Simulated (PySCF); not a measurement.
## Ionisation energy of At²⁺ by level of theory

At²⁺ [Xe] 4f14 5d10 6s2 6p3 (4S) → At³⁺ [Xe] 4f14 5d10 6s2 6p2 (3P), as a difference of total energies. Calculation: PySCF 2.14, in def2-TZVPPD with the def2 core potential (60 electrons) (7s6p4d2f, 59 functions); scalar relativity through the core potential. Correlated levels: valence: 5s2 5p6 5d10 frozen. The calculations carry no spin-orbit coupling.

```tsv
method	ionisation energy (eV)	difference from reference (eV)
UHF	28.239	+1.659
MP2 (valence)	28.600	+2.020
SCS-MP2 (valence)	28.489	+1.909
CCSD (valence)	28.608	+2.028
CCSD(T) (valence)	28.625	+2.045
```

Reference: 26.58 ± 0.05 eV (semi-empirical (NIST evaluation); NIST Atomic Spectra Database, ionization energies).

Spin-orbit coupling is strong in these open shells (close to jj coupling). The scalar numbers leave it out and a first-order estimate fails, so it can dominate the gap to the real levels.

Errors of the correlated levels include the incompleteness of this basis and the frozen core.
